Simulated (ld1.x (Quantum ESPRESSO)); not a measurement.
Results of a calculation; reference values are marked as such.
# Pseudopotentials across the periodic table

Generated with ld1.x 7.5 (TM, RRKJ, ultrasoft, PAW), atompaw 4.2 or ONCVPSP 4.0.1. The cutoff is in Ry: for ld1.x and atompaw files where the sum of valence levels is converged to 10 mRy in a Bessel basis, for ONCV files where the hardest occupied wave has 1 mHa per electron of residual kinetic energy. The error is the largest all-electron minus pseudo excitation energy over each file’s own four to seven test configurations (ionisations up to +4, promotions, holes and added fractions of an electron), all of which were solved. The labels leave out finer settings (local radius, basis sizes, second energies), which also bear on the numbers. Spin-polarised tests are not counted. The rows are a selection from randomly drawn settings: files with unsolved tests, undetermined cutoffs or missed reference levels are left out.

| element | potential | cutoff (Ry) | largest error (meV) | bound ghosts |
| --- | --- | --- | --- | --- |
| Ti | ultrasoft, PBEsol, scalar-relativistic, rc 3.30/4.35/1.50 (spd), local smoothed, core correction yes, reference 3d2.5 4s1.5 4p0 | 40 | -723 | none |
| Sr | RRKJ, PBEsol, scalar-relativistic, rc 1.20/2.15/2.50 (spd), local d, core correction no, reference 4s2 4p6 4d0 5s0 5p0 | 80 | -194 | none |
| Sn | TM, LDA (PZ), scalar-relativistic, rc 1.85/1.85/1.35 (spd), local s, core correction yes, reference 4d10 5s2 5p0 | 90 | -56 | none |
| I | TM, PW91, fully relativistic, rc 1.40/2.15 (sp), local s, core correction yes, reference 5s2 5p5 | 70 | -29 | none |
| No | TM, PBE, fully relativistic, rc 2.85/3.45/2.60 (spd), local s, core correction yes, reference 6d1 7s0 7p0 | 12 | -104 | none |

Problem. Fill in the row for W: PAW, BLYP, scalar-relativistic, rc 1.84/2.55/1.70/1.05 (spdf), local smoothed, core correction yes, reference 4f14 5s2 5p6 5d4 6s0.5 6p0.

Solution. cutoff 200 Ry, largest error +9.0 meV, bound ghosts: none.

Problem. Fill in the row for Bi: PAW, LDA (PZ), scalar-relativistic, rc 1.45/1.40/1.85 (spd), local smoothed, core correction yes, reference 5s2 5p6 5d10 6s2 6p3.

Solution. cutoff 70 Ry, largest error -129 meV, bound ghosts: none.

Problem. Fill in the row for Re: RRKJ, LDA (PZ), scalar-relativistic, rc 2.10/2.80/2.10 (spd), local s, core correction yes, reference 5d5 6s0.5 6p0.

Solution. cutoff 30 Ry, largest error -643 meV, bound ghosts: none.

Run times: 8 timed runs behind this took 1.2 to 5.6 s of wall time each (median 1.9 s), on one thread (processor not recorded).
